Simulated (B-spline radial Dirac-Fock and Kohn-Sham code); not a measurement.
## X-ray scattering factor of Fr³¹⁺

System: Fr³¹⁺, [Kr] 4d10 4f10.

Calculated with a radial B-spline solver, using relativistic Hartree-Fock (Dirac-Fock) wave functions, averaged over the configuration. f₀ is the Fourier transform of the spherical electron density, S the Waller-Hartree incoherent function, and s = sin θ/λ.

```
s (Å⁻¹)      f₀       S
      0  56.000   0.000
   0.05  55.912   0.063
    0.1  55.651   0.252
   0.15  55.219   0.562
    0.2  54.623   0.988
   0.25  53.871   1.521
    0.3  52.972   2.151
   0.35  51.940   2.869
    0.4  50.787   3.660
   0.45  49.527   4.515
    0.5  48.176   5.419
    0.6  45.264   7.331
    0.7  42.177   9.311
    0.8  39.035  11.290
    0.9  35.943  13.222
      1  32.990  15.077
    1.1  30.239  16.842
    1.2  27.733  18.515
    1.4  23.533  21.609
    1.6  20.376  24.418
    1.8  18.084  26.994
      2  16.419  29.359
    2.5  13.646  34.353
      3  11.468  38.109
    3.5   9.476  40.915
      4   7.816  43.090
      5   5.746  46.296
      6   4.770  48.550
```

f₀ starts at the number of electrons, 56, and has fallen to half at s ≈ 1.19 Å⁻¹. The sum of ⟨r²⟩ over the electrons is 4.759 bohr².
